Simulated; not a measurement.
Species: Ni3.5+. Configuration: [Ar] 3d(up 4.75, down 1.75) (fractional occupations, a model configuration). All-electron calculation, non-relativistic Kohn-Sham, r2SCAN, spin-polarised, spherical densities, point nucleus; meta-GGA in the generalised Kohn-Sham scheme. Program: a radial shooting solver on a logarithmic mesh with Libxc functionals.

X-ray form factor f0, the Fourier transform of the density (f0(0) = 24.5):

sin(theta)/lambda (1/angstrom)  f0 (electrons)
0.05                                    24.283
0.1                                     23.654
0.15                                    22.671
0.2                                     21.421
0.25                                    19.999
0.3                                     18.495
0.4                                     15.539
0.5                                     12.962
0.6                                     10.916
0.8                                      8.285
1                                        6.912
1.25                                     5.902
1.5                                      5.086
2                                        3.596

Time and hardware: the run behind this took 0.12 s on one thread (processor not recorded).
